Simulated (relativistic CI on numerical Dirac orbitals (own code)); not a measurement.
# Sensitivity of the levels of Cm40+ to α and to the nuclear radius

Calculated at this level of theory: Dirac-Coulomb-Breit CI, KLI orbitals optimised for each configuration, derivatives by finite differences, unscaled Slater integrals, QED left out (own radial code, finite nucleus).

CI space (outside the closed core [Ar] 3d10 4p6): 4s2 4d10 4f10, 4s2 4d9 4f11, 4s2 4d10 4f8 5s2, 4s 4d10 4f11, 4d10 4f12. Levels of other configurations are missing.

With x = (α/α₀)² − 1 an excitation energy changes as ω = ω₀ + qx; K = 2q/ω₀ is the relative enhancement. Terms are leading LS components, so labels can repeat. The field-shift factor is F = δν/δ⟨r²⟩ for the transition from the lowest level.

Lowest level 4s2 4d10 4f10 5I_8.

```tsv
Level	ω₀ (cm⁻¹)	q (cm⁻¹)	K	F (GHz/fm²)
4s2 4d10 4f10 3G_5	54179.4	-176.9	-0.00653	1.4
4s2 4d10 4f10 3D_2	63550.3	-2379	-0.0749	1.35
4s2 4d10 4f10 3H_6	84057.7	17000	0.404	4.21
4s2 4d10 4f10 3F_4	99921.5	11800	0.236	4.02
4s2 4d10 4f10 3F_4	107805.0	8473	0.157	3.85
4s2 4d10 4f10 5I_7	114439.1	119200	2.08	16.3
4s2 4d10 4f10 1D_2	142994.4	31490	0.441	7.37
4s2 4d10 4f10 5I_8	146167.8	108100	1.48	16.1
4s2 4d10 4f10 5F_5	162727.9	124800	1.53	18.3
4s2 4d10 4f10 3G_4	168243.8	117700	1.4	17.6
4s2 4d10 4f10 5G_6	170024.4	123000	1.45	18.3
4s2 4d10 4f10 5F_3	177941.6	120000	1.35	18.1
4s2 4d10 4f10 3L_9	178396.8	108800	1.22	17.2
4s2 4d10 4f10 3D_1	179768.0	118000	1.31	17.9
4s2 4d10 4f10 3F_2	182081.6	110700	1.22	17.2
4s2 4d10 4f10 5G_5	191846.8	128200	1.34	19.5
4s2 4d10 4f10 3I_7	195523.4	119900	1.23	18.8
4s2 4d10 4f10 3M_10	202475.7	110200	1.09	18.2
4s2 4d10 4f10 5D_4	207269.6	124300	1.2	19.5
4s2 4d10 4f10 3F_3	208325.0	121800	1.17	19.2
4s2 4d10 4f10 3P_0	215597.3	46320	0.43	11.1
4s2 4d10 4f10 1I_6	220022.8	122400	1.11	19.8
4s2 4d10 4f10 3I_5	227002.1	118900	1.05	19.5
```

At this charge energies of transitions that change n are usually good to better than 1 %, and those within a shell (Δn = 0) to a few per cent. Terms inside the open d or f shell come out 10 to 20 % too wide with unscaled integrals.
